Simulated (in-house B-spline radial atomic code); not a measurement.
**Removing one electron from the rutherfordium ion Rf⁴⁰⁺**

Closed shell [Kr] 4d10 4f14 5s2 (5p1/2)2. Computed with a B-spline radial code for spherical atoms: Koopmans values of Dirac-Hartree-Fock plus a diagonal self-energy, in second order or with its direct term screened (direct RPA, with the hole-particle interaction, or full time-dependent Hartree-Fock), linearised in energy; no-pair Dirac-Coulomb Hamiltonian, finite nucleus. Shifts add to the Koopmans value (the ΔSCF shift is orbital relaxation alone); the final value takes TDHF screening with Breit and QED.

The shells are closed in jj coupling only; the real ground state mixes other jj configurations.

The configuration is carried over from the isoelectronic series.

Command:
```bash
python run_mb.py task.json out
```
Settings (nuclear radius in fm, box in bohr, cutoff in hartree; a minus after a letter marks j = l - 1/2):
```
basis_form          2
Z                   104
core_configuration  [Kr] 4d10 4f14 5s2 5p-2
rms_radius          5.95324
mass_number         267
speed_of_light      137.036
box_radius          2.947
lmax                7
intervals           56
virtual_cutoff      43264.0
```

Cost of the run: 90 s on 1 thread of Arm Neoverse V2, on a shared host.

Energies in eV:

```csv
subshell,Koopmans,ΔSCF shift,second order,direct RPA,hole-particle,TDHF,Breit + QED,final
5p1/2,1663.85,-0.632,?,?,?,?,?,?
5s1/2,1758.69,-0.651,1.098,1.267,1.130,1.139,-3.685,1756.14
```

Problem. What does the self-energy do to 5p1/2?

Solution. It shifts the removal energy by 1.565 eV in second order, 1.519 with direct RPA, 1.545 with the hole-particle term and 1.568 with TDHF screening (quasi-particle weight 0.996); Breit and QED add -3.468 eV. The final value is 1661.95 eV.
